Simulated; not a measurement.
A nudged elastic band was laid between two geometries of CH2FOSi (6 atoms, charge 0, multiplicity 2).

These are results of an electronic-structure code, UKS PBE0-D4/6-31G*, not measurements.

```yaml
movable_images: 5
climbing_image: yes
spring: 5.0 eV/Å²
optimiser: quadratic models (default)
start_path: IDPP
force_threshold: 0.05 eV/Å
iteration_limit: 60
end_points: relaxed
```

First end point:

```xyz
6
Properties=species:S:1:pos:R:3
C -0.567 0.985 -0.839
Si -0.184 -0.418 -0.007
O 1.079 -0.654 1.006
F -0.609 -1.887 -0.449
H -1.223 1.817 -1.029
H 1.502 0.156 1.317
```

Last end point:

```xyz
6
Properties=species:S:1:pos:R:3
C -1.009 0.947 -0.277
Si -0.037 -0.411 -0.199
O 1.294 -0.634 0.726
F -0.494 -1.885 -0.588
H -1.409 1.811 -0.779
H 1.654 0.172 1.117
```

Q: Which bonds break or form, and what moves?

A: No bond is made or broken. The dihedral C1–Si2–O3–H6 goes from 16 to -14°. The two ends are copies of one structure, up to a mirror image or an exchange of like atoms.

Q: What energy profile does the band end with?

A: The run converged. The highest image is number 3 of 0 to 6, 0.2 kcal/mol above the ends, which have the same energy within 2 meV. A vibrational analysis at the climbing image gives one clearly imaginary mode, 132i cm⁻¹: a first-order saddle point.

| image | path coordinate (Å) | energy (kcal/mol) | dihedral C1–Si2–O3–H6 (°) |
| --- | --- | --- | --- |
| 0 | 0.00 | 0.0 | 16 |
| 1 | 0.09 | 0.1 | 12 |
| 2 | 0.17 | 0.2 | 7 |
| 3 | 0.26 | 0.2 | 1 |
| 4 | 0.35 | 0.2 | -5 |
| 5 | 0.43 | 0.1 | -10 |
| 6 | 0.52 | 0.0 | -14 |

Q: What is the geometry of the highest image?

A: 
```xyz
6
Properties=species:S:1:pos:R:3
C -0.804 0.980 -0.571
Si -0.097 -0.430 -0.096
O 1.197 -0.653 0.879
F -0.546 -1.898 -0.512
H -1.337 1.842 -0.923
H 1.586 0.160 1.223
```

Q: What are the harmonic wavenumbers there?

A: 132i, 270, 286, 305, 324, 460, 820, 867, 1009, 1226, 3425, 3864 cm⁻¹.

The run took 54 s on 1 CPU thread of a shared host.
